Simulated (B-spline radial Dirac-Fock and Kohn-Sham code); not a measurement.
In the model described below, an N2 (4p1/2) vacancy in Es²⁺, [Rn] 5f11, lives for 0.053 fs, which corresponds to a natural width of 12.3 eV. Out of 1000 such holes, about 1.2 decay by emitting a photon, 948 by a Coster-Kronig transition that moves the hole within the N shell, and the rest by ordinary Auger emission. The strongest X-ray line is N2-N4 at 660.3 eV, with 76 % of the radiative rate. The strongest electron group is N2-N4N7 (its energy is left out as unreliable), with 16 % of the non-radiative rate. The Coster-Kronig yields by final subshell (the deeper hole where both stay in the shell) are N3 0.100, N4 0.481, N5 0.173, N6 0.099, N7 0.095. Independent-particle models tend to overestimate Coster-Kronig rates.

Input file task.json (cfg lists n, l and occupation; rrms is the nuclear radius in fm):

```json
{"items": [{
  "Z": 99,
  "q": 2,
  "cfg": [[1, 0, 2], [2, 0, 2], [2, 1, 6], [3, 0, 2], [3, 1, 6], [3, 2, 10], [4, 0, 2], [4, 1, 6], [4, 2, 10], [4, 3, 14], [5, 0, 2], [5, 1, 6], [5, 2, 10], [5, 3, 11], [6, 0, 2], [6, 1, 6]],
  "A": 252,
  "rrms": 5.8505,
  "do": ["binding", "quiet", "decay"],
  "holes": ["K", "L1", "L2", "L3", "M1", "M2", "M3", "M4", "M5", "N1", "N2", "N3", "N4", "N5", "N6", "N7"]
}]}
```

Launch: `python xray_run.py task.json out`

Model: independent-particle radiative and Coulomb Auger rates from relativistic LDA hole-state orbitals, with Dirac-Fock energies. Program: a B-spline atomic structure program.

Values without a named source are computed, but for edge energies of neutral atoms, which are taken from tables.
